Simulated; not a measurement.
Cf+, 97 electrons, occupied as [Rn] 5f10 7s0.75 7p0.25 (fractional occupations, a model configuration).

Method: Dirac Kohn-Sham, PBEsol, spin-unpolarised, spherical densities, finite nucleus; open shells fill j = l - 1/2 first; Fermi nuclear charge, rms radius 5.84 fm (estimated from 0.836 A^(1/3) + 0.57 fm); computed with a radial shooting solver on a logarithmic mesh with Libxc functionals.

Energy parts (eV):
| part | energy |
|---|---|
| total | -899814.63 |
| kinetic | 1141944.54 |
| electron-nucleus | -2359439.03 |
| Hartree | 332136.37 |
| exchange-correlation | -14456.50 |

Orbitals (lengths in bohr, moments of r in powers of bohr; <r^-3> diverges for s and p1/2):
\begin{tabular}{lrrrrr}
orbital & occ. & eigenvalue (eV) & <r^2> & <r^-3> & small-component weight \\ \hline
1s1/2 & 2 & -135071.3 & 0.0002183 & - & 1.48e-01 \\
2s1/2 & 2 & -25857.40 & 0.003179 & - & 3.53e-02 \\
2p1/2 & 2 & -25026.68 & 0.002153 & - & 3.55e-02 \\
2p3/2 & 4 & -19763.57 & 0.003310 & 44560 & 2.92e-02 \\
3s1/2 & 2 & -6660.876 & 0.02062 & - & 1.22e-02 \\
3p1/2 & 2 & -6273.051 & 0.01836 & - & 1.22e-02 \\
3p3/2 & 4 & -5040.462 & 0.02441 & 11360 & 1.03e-02 \\
3d3/2 & 4 & -4425.584 & 0.01816 & 2036 & 1.02e-02 \\
3d5/2 & 6 & -4185.013 & 0.01975 & 1506 & 9.79e-03 \\
4s1/2 & 2 & -1761.394 & 0.09434 & - & 4.55e-03 \\
4p1/2 & 2 & -1581.526 & 0.09321 & - & 4.45e-03 \\
4p3/2 & 4 & -1249.950 & 0.1193 & 3105 & 3.73e-03 \\
4d3/2 & 4 & -964.2086 & 0.1167 & 529.6 & 3.52e-03 \\
4d5/2 & 6 & -904.6826 & 0.1247 & 380.2 & 3.35e-03 \\
4f5/2 & 6 & -528.0937 & 0.1142 & 97.58 & 3.01e-03 \\
4f7/2 & 8 & -511.7790 & 0.1180 & 90.51 & 2.94e-03 \\
5s1/2 & 2 & -405.7156 & 0.3896 & - & 1.56e-03 \\
5p1/2 & 2 & -332.2106 & 0.4166 & - & 1.46e-03 \\
5p3/2 & 4 & -247.7998 & 0.5343 & 785.8 & 1.19e-03 \\
5d3/2 & 4 & -139.8845 & 0.6535 & 113.9 & 9.73e-04 \\
5d5/2 & 6 & -127.3503 & 0.7029 & 80.20 & 9.14e-04 \\
5f5/2 & 6 & -11.5999 & 1.728 & 10.23 & 4.58e-04 \\
5f7/2 & 4 & -9.9883 & 1.895 & 9.093 & 4.31e-04 \\
6s1/2 & 2 & -62.6574 & 1.912 & - & 3.72e-04 \\
6p1/2 & 2 & -41.0668 & 2.404 & - & 2.95e-04 \\
6p3/2 & 4 & -28.1433 & 3.405 & 111.0 & 2.07e-04 \\
7s1/2 & 0.75 & -9.5066 & 14.30 & - & 4.63e-05 \\
7p1/2 & 0.25 & -6.0464 & 22.39 & - & 2.86e-05 \\
7p3/2 & 0 & -4.9800 & 30.06 & 9.778 & 2.20e-05 \\
\end{tabular}

The highest occupied level is 7p1/2 at -6.046 eV. Summed over all electrons, <r^2> = 71.19 bohr^2, which gives a Langevin (diamagnetic) susceptibility term of -56.4 x 10^-6 cm^3/mol.

Timing: the calculation behind this took 0.17 s (wall time) on one thread (processor not recorded).
